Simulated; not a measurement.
Cm III, 94 electrons, occupied as [Rn] 5f8. Method: Dirac Kohn-Sham, PBEsol, spin-unpolarised, spherical densities, point nucleus; open shells fill j = l - 1/2 first; computed with a radial shooting solver on a logarithmic mesh with Libxc functionals.

Normalised radial functions P(r) = r R(r) (large component), r in bohr:

| r | 6p1/2 |
|---|---|
| 0.001977 | 0.0257 |
| 0.002658 | 0.0341 |
| 0.003574 | 0.0455 |
| 0.004767 | 0.0605 |
| 0.006409 | 0.0808 |
| 0.008616 | 0.1065 |
| 0.01158 | 0.1363 |
| 0.01558 | 0.1653 |
| 0.02094 | 0.1825 |
| 0.02815 | 0.1691 |
| 0.03755 | 0.1060 |
| 0.05048 | -0.0189 |
| 0.06788 | -0.1708 |
| 0.09126 | -0.2518 |
| 0.1227 | -0.1449 |
| 0.165 | 0.1398 |
| 0.2218 | 0.3486 |
| 0.2958 | 0.1823 |
| 0.3977 | -0.2883 |
| 0.5347 | -0.5101 |
| 0.7189 | -0.0966 |
| 0.9665 | 0.6044 |
| 1.299 | 0.9585 |
| 1.747 | 0.7985 |
| 2.33 | 0.4324 |
| 3.133 | 0.1461 |
| 4.212 | 0.0287 |
| 5.663 | 0.0028 |

6p1/2: eigenvalue -45.777 eV, 4 radial nodes at r = 0.0486, 0.144, 0.334, 0.749 bohr, <r> = 1.52 bohr, 90 % of the charge inside 2.20 bohr.

The calculation behind this needed 0.22 s (wall time) on one thread of Arm Neoverse V2. The host was shared with other jobs, which can slow a run.
